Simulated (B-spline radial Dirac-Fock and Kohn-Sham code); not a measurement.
**Ionisation of each subshell: Am⁶¹⁺**

System: Am⁶¹⁺, [Ar] 3d10 4s2 4p4; nuclear rms radius 5.9048 fm (A = 243).

The computed values come from a radial finite-basis atomic code: relaxed Dirac-Fock hole states (ΔSCF) with Breit and QED corrections and a finite nucleus. No correlation. Energies are counted from the vacuum level. Not every subshell is listed.

All terms are in eV, carry their sign (relaxation lowers the binding energy) and add up to the binding energy; ⟨r⟩ is the mean radius of the orbital in the initial state.

| subshell | −ε (Koopmans) | relaxation | Breit | QED | binding energy | ⟨r⟩ (bohr) |
| --- | --- | --- | --- | --- | --- | --- |
| K | 129602.2 | -64.91 | -539.16 | -287.60 | 128710.6 | 0.013 |
| L1 | 27652.0 | -24.50 | -69.53 | -48.79 | 27509.2 | 0.054 |
| L2 | 26806.2 | -29.86 | -113.33 | -4.65 | 26658.4 | 0.043 |
| M1 | 9687.7 | -5.15 | -15.60 | -11.88 | 9655.1 | 0.138 |
| M2 | 9313.0 | -6.05 | -25.11 | -1.54 | 9280.3 | 0.129 |
| M4 | 7646.8 | -6.47 | -11.46 | 0.74 | 7629.6 | 0.126 |
| M5 | 7426.7 | -5.84 | -7.90 | 0.20 | 7413.2 | 0.131 |
| N1 | 4661.2 | -0.62 | -5.30 | -3.99 | 4651.3 | 0.276 |
| N2,3 | 4244.1 | -0.61 | -5.55 | -0.62 | 4237.3 | 0.295 |

For the deepest level, K (1s), the Breit terms make up -0.419 % of the binding energy, QED -0.223 % and orbital relaxation -0.050 %.

Spin-orbit splittings: 3d 216.4 eV.

Going to the tabulated ground configuration of the next ion removes an electron from N2,3 (4p), computed at 4237.3 eV. NIST lists 4115 ± 12 eV as the ionisation energy of this species (theoretical), -122.33 eV from the computed value. Where a p, d or f shell is open in either ion the computed value averages over both j values and all terms, while the table refers to the lowest levels; that difference holds spin-orbit splitting (largest in heavy or highly charged ions), term energies where several electrons share open shells, and correlation, and it can reach 10 % or more.
